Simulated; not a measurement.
Relaxation of a periodic cell of 16 atoms, Sn₄CS₈F₃ (surface 1T-SnS2 monolayer, adsorbate CF3), to a largest force component of 0.03 eV/Å in at most 60 steps.

Computed with DFT PBE, scalar-relativistic, plane waves, PAW. Settings: PAW set soft_1, cutoff 420 eV, k mesh 2x2x1, gaussian smearing 0.05 eV, spin collinear.

```xyz
16
Lattice="7.4000 0.0000 0.0000 -3.7000 6.4086 0.0000 0.0000 0.0000 15.9000" Properties=species:S:1:pos:R:3:forces:R:3
Sn 0.000 0.000 2.450 0.18 -0.96 -0.95
S 1.850 1.068 3.900 -0.49 -1.82 -0.01
S 0.000 2.136 1.000 -0.03 0.47 -0.42
Sn -1.850 3.204 2.450 0.12 1.27 -0.41
S 0.000 4.272 3.900 -1.80 -0.16 -1.52
S -1.850 5.340 1.000 -0.22 0.24 -0.72
Sn 3.700 0.000 2.450 -0.69 -1.23 -1.90
S 5.550 1.068 3.900 4.65 -3.49 -6.32
S 3.700 2.136 1.000 0.02 -0.23 0.04
Sn 1.850 3.204 2.450 -0.12 0.58 -1.86
S 3.700 4.272 3.900 2.00 0.79 -0.44
S 1.850 5.340 1.000 0.01 -0.14 -0.40
C 3.700 1.068 4.850 -2.43 -3.06 -1.78
F 1.850 3.204 4.460 -0.05 -0.35 4.02
F 3.691 -0.262 5.250 0.28 2.84 2.50
F 4.856 1.725 5.250 -1.41 5.25 10.15
```

Problem. Where does it end, and by what steps?

Solution. The forces met the threshold. Limits of this set-up: slab without dipole correction. After 23 steps the energy has fallen by 10.456 eV; F14 moved furthest, 1.91 Å. The start is strongly strained (largest force component 10 eV/Å), so its close contacts needn't be bonds. Parted: Sn1–S2 (2.58 → 4.24 Å), Sn1–S8 (2.58 → 3.53 Å), S3–Sn10 (2.58 → 3.91 Å), S8–F16 (1.65 → 2.62 Å), S9–Sn10 (2.58 → 4.42 Å), Sn10–S12 (2.58 → 4.20 Å).

| step | energy less start (eV) | largest force component (eV/Å) | accepted |
| --- | --- | --- | --- |
| 0 | 0.0000 | 10.154 | yes |
| 1 | -3.1950 | 6.968 | yes |
| 2 | -5.3763 | 3.555 | yes |
| 3 | -6.6059 | 3.099 | yes |
| 4 | -7.5695 | 2.739 | yes |
| 5 | -8.3481 | 2.261 | yes |
| 6 | -9.0723 | 1.139 | yes |
| 7 | -9.3439 | 0.799 | yes |
| 8 | -9.6279 | 0.763 | yes |
| 9 | -9.8506 | 0.500 | yes |
| 10 | -10.0441 | 0.659 | yes |
| 11 | -10.2710 | 0.508 | yes |
| 12 | -10.2204 | 0.913 | no |
| 13 | -10.3389 | 0.178 | yes |
| 14 | -10.3722 | 0.177 | yes |
| 15 | -10.4109 | 0.138 | yes |
| 16 | -10.4222 | 0.180 | yes |
| 17 | -10.3984 | 0.429 | no |
| 18 | -10.4443 | 0.084 | yes |
| 19 | -10.4476 | 0.057 | yes |
| 20 | -10.4512 | 0.080 | yes |
| 21 | -10.4537 | 0.075 | yes |
| 22 | -10.4531 | 0.075 | no |
| 23 | -10.4557 | 0.029 | yes |

```xyz
16
Lattice="7.4000 0.0000 0.0000 -3.7000 6.4086 0.0000 0.0000 0.0000 15.9000" Properties=species:S:1:pos:R:3
Sn -0.147 -0.642 1.224
S 2.293 1.168 4.182
S 0.249 1.711 1.278
Sn -1.896 2.819 2.005
S -0.376 4.341 3.613
S -1.808 4.851 0.238
Sn 3.684 -0.254 1.669
S 5.369 0.891 3.782
S 3.676 1.977 0.592
Sn 1.877 3.623 4.277
S 3.982 4.647 3.429
S 1.603 4.845 0.268
C 3.968 1.180 4.963
F 1.903 4.046 6.176
F 4.021 0.209 5.904
F 4.200 2.366 5.609
```

Time of the run: 3.9 min on 4 threads of Arm Neoverse V1, on a shared host, peak memory 1.7 GiB.
